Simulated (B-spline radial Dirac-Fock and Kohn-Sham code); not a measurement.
**Cross section and asymmetry of the 6p3/2 subshell of Mt⁴⁺**

System: Mt⁴⁺, configuration [Rn] 5f14 6d5 (predicted ground configuration). The computed 6p3/2 threshold is 95.66 eV; without correlation, outer thresholds are uncertain by 1 to 2 eV. With an open shell the threshold is an average over the terms of the final ion.

Calculated with a radial atomic solver, using a relativistic central-field model (Hartree-Slater potential of the initial state, Latter tail, multipole expansion of the photon field, Dirac-Fock thresholds). Interchannel coupling and autoionising resonances are not included, so magnitudes near threshold are approximate.

| kinetic energy (eV) | σ (Mb) | β |
| --- | --- | --- |
| 1.5 | 0.764 | 1.43 |
| 1.9 | 0.755 | 1.43 |
| 2.3 | 0.744 | 1.42 |
| 2.9 | 0.731 | 1.42 |
| 3.7 | 0.715 | 1.41 |
| 4.6 | 0.696 | 1.39 |
| 5.7 | 0.673 | 1.37 |
| 7.2 | 0.645 | 1.34 |
| 9.0 | 0.612 | 1.30 |
| 11.2 | 0.572 | 1.25 |
| 14.0 | 0.526 | 1.17 |
| 17.5 | 0.486 | 1.09 |
| 21.9 | 0.447 | 0.99 |
| 27.4 | 0.396 | 0.84 |
| 34.2 | 0.347 | 0.67 |
| 42.8 | 0.298 | 0.47 |
| 53.5 | 0.253 | 0.26 |
| 66.9 | 0.212 | 0.03 |
| 83.7 | 0.176 | -0.17 |
| 104.7 | 0.146 | -0.33 |
| 130.9 | 0.120 | -0.44 |
| 163.6 | 0.0995 | -0.47 |
| 204.6 | 0.0826 | -0.44 |
| 255.8 | 0.0684 | -0.35 |
| 319.9 | 0.0558 | -0.22 |
| 400.0 | 0.0446 | -0.05 |

The cross section shows no minimum in this range. It is largest at the lowest energy, 0.764 Mb. β ranges from -0.47 (at 163.6 eV) to 1.43.

Run: 6.6 s of CPU time on 1 thread of Neoverse-V2 (shared host), peak memory 0.49 GiB.
